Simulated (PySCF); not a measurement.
PySCF was given this input:
```python
from pyscf import gto, scf, mcscf, mrpt
import numpy

mol = gto.Mole()
mol.atom = '''
    C     1.814314   -0.109253    0.207640
    Si    0.091432   -0.008219    0.006814
    C    -1.750949    0.109995   -0.194257
    H     2.274196   -0.882756    0.810563
    H     2.487443    0.584989   -0.280456
    H    -2.061149    1.150940   -0.350852
    H    -2.094196   -0.479873   -1.054895
    H    -2.266533   -0.262689    0.699941
'''
mol.basis = 'sto-3g'
mol.charge = 1
mol.spin = 0
mol.verbose = 4
mol.build()

mf = scf.RHF(mol)
mf.kernel()
mc = mcscf.CASCI(mf, 6, 6)
mc.fix_spin_(ss=0.0)
mc.kernel()
occ = numpy.linalg.eigvalsh(mc.fcisolver.make_rdm1(mc.ci, mc.ncas, mc.nelecas))[::-1]
ss = mc.fcisolver.spin_square(mc.ci, mc.ncas, mc.nelecas)[0]
print('natural occupations', occ.round(4), ' <S^2>', round(ss, 4))
e2 = mrpt.NEVPT(mc).kernel()
print('E(NEVPT2) = %.10f' % (mc.e_tot + e2))
```

Question: Give the nuclear repulsion energy at the level PySCF with CASCI(6,6)+NEVPT2/STO-3G.

Answer: 89.9624 Eh

Question: What SCF-reference HOMO energy does CASCI(6,6)+NEVPT2/STO-3G give?

Answer: -12.84 eV

Question: Give the number of basis functions at the level CASCI(6,6)+NEVPT2/STO-3G.

Answer: 24

Question: Give the NEVPT2 correction at the level CASCI(6,6)+NEVPT2/STO-3G.

Answer: -0.1264 Eh

Question: Estimate the total energy that CASCI(6,6)+NEVPT2/STO-3G returns for this input.

Answer: -363.1923 Eh

Question: Predict the SCF-reference HOMO-LUMO gap from CASCI(6,6)+NEVPT2/STO-3G.

Answer: 10.93 eV
